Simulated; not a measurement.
## Molecular dynamics of AlH4NO2

input.yaml

```yaml
crystal:
  periodic: [false, false, false]
  atoms:
    - { symbol: Al, position_ang: [0.062556, -0.265755, 0.134137] }
    - { symbol: "N", position_ang: [-0.041742, 0.006994, 1.870479] }
    - { symbol: H, position_ang: [-0.88011, 0.056774, 2.414795] }
    - { symbol: H, position_ang: [0.756431, 0.137269, 2.461662] }
    - { symbol: O, position_ang: [1.589742, -0.311291, -0.577237] }
    - { symbol: H, position_ang: [1.817955, -0.445107, -1.479395] }
    - { symbol: O, position_ang: [-1.29595, -0.482151, -0.842075] }
    - { symbol: H, position_ang: [-2.218682, -0.495332, -0.668766] }
basis:
  gaussian: { orbitals: def2-SVP }
hamiltonian:
  xc: hf
md:
  timestep: 0.5
  n_steps: 500
  ensemble: nvt_langevin
  temperature: 300.0
  initial_velocities: maxwell_boltzmann
  seed: 776770
  friction: 0.02
```

Command:

```bash
$ dft run input.yaml --threads 1 --pin off --max-ram 2048MiB --backend cpu --events-out ev --progress --plain --runs-dir out
```

It starts from a relaxed structure.

Output, in part (step lines, the closing report, with atoms numbered from 0):

```
md step     0: t =     0.00 fs  T =   262.5 K  F+E_penalty+E_count = -12199.90266360 eV  E_kin = 0.271446 eV  (34 SCF iters)
md step     1: t =     0.50 fs  T =   261.6 K  F+E_penalty+E_count = -12199.89580519 eV  E_kin = 0.270565 eV  (32 SCF iters)
md step     2: t =     1.00 fs  T =   247.6 K  F+E_penalty+E_count = -12199.87875540 eV  E_kin = 0.255997 eV  (32 SCF iters)
md step     3: t =     1.50 fs  T =   212.3 K  F+E_penalty+E_count = -12199.85978000 eV  E_kin = 0.219566 eV  (32 SCF iters)
md step     4: t =     2.00 fs  T =   206.3 K  F+E_penalty+E_count = -12199.84760856 eV  E_kin = 0.213378 eV  (33 SCF iters)
md step     5: t =     2.50 fs  T =   209.1 K  F+E_penalty+E_count = -12199.84451376 eV  E_kin = 0.216236 eV  (33 SCF iters)
md step     6: t =     3.00 fs  T =   223.6 K  F+E_penalty+E_count = -12199.84873037 eV  E_kin = 0.231227 eV  (33 SCF iters)
md step     7: t =     3.50 fs  T =   228.0 K  F+E_penalty+E_count = -12199.85639013 eV  E_kin = 0.235820 eV  (33 SCF iters)
[... lines left out ...]
md step   497: t =   248.50 fs  T =   214.4 K  F+E_penalty+E_count = -12199.74716448 eV  E_kin = 0.221701 eV  (32 SCF iters)
md step   498: t =   249.00 fs  T =   188.2 K  F+E_penalty+E_count = -12199.74504067 eV  E_kin = 0.194588 eV  (33 SCF iters)
md step   499: t =   249.50 fs  T =   181.7 K  F+E_penalty+E_count = -12199.74037865 eV  E_kin = 0.187864 eV  (32 SCF iters)
md step   500: t =   250.00 fs  T =   193.1 K  F+E_penalty+E_count = -12199.73839187 eV  E_kin = 0.199689 eV  (35 SCF iters)
Total energy: -12199.73839187 eV, -448.3321166214 hartree
Atom 0 at     0.231926     0.043192     0.446515 Å, force     0.715144    -0.473171    -1.239409 eV/Å
Atom 1 at     0.372589    -0.550077     2.057228 Å, force     0.437777    -0.126339     2.371235 eV/Å
Atom 2 at    -0.250639    -0.269622     2.818410 Å, force     0.538439    -0.322142    -0.748924 eV/Å
Atom 3 at     1.222076    -0.932534     2.469900 Å, force    -0.682909     0.192936    -0.397638 eV/Å
Atom 4 at     1.415489    -0.279195    -0.726631 Å, force     0.020958    -0.079308     0.128555 eV/Å
Atom 5 at     1.269690    -0.414301    -1.649700 Å, force     0.051066     0.159825     0.212064 eV/Å
Atom 6 at    -1.146761     0.763414    -0.100075 Å, force    -2.206347     0.569180    -0.160313 eV/Å
Atom 7 at    -2.082725     0.766266     0.093820 Å, force     1.125872     0.079019    -0.165569 eV/Å
Dipole moment:    -0.313639    -0.012953     0.253827 e Å
```

The steps, from the saved trajectory:

```tsv
time (fs)	T (K)	potential energy less start (eV)
0	262	0.000
8	157	0.086
16	137	0.162
24	181	0.164
32	225	0.182
40	247	0.188
48	289	0.209
56	211	0.273
64	337	0.220
72	336	0.220
80	364	0.152
88	276	0.172
96	269	0.149
104	289	0.155
112	204	0.164
120	192	0.103
128	214	0.063
136	205	0.148
144	314	0.062
152	226	0.083
160	181	0.146
168	274	0.108
176	209	0.160
184	330	0.089
192	298	0.151
200	166	0.192
208	212	0.186
216	246	0.157
224	240	0.273
232	262	0.245
240	254	0.182
248	221	0.160
```

All steps were run. The mean temperature of the second half is 20 % below the set value. A run of 0.25 ps of so small a system gives no equilibrium averages.

The same pairs are bonded in the first frame and the last. Pairs count as bonded within 1.25 times the sum of covalent radii (0.12 Å more for H–H).

Last frame:

```xyz
8
Properties=species:S:1:pos:R:3
Al 0.232 0.043 0.447
N 0.373 -0.550 2.057
H -0.251 -0.270 2.818
H 1.222 -0.932 2.470
O 1.415 -0.279 -0.727
H 1.270 -0.414 -1.650
O -1.147 0.763 -0.100
H -2.083 0.766 0.094
```

The run took 7.5 min on 1 thread of Arm Neoverse V1, on a shared host, peak memory 0.13 GiB.
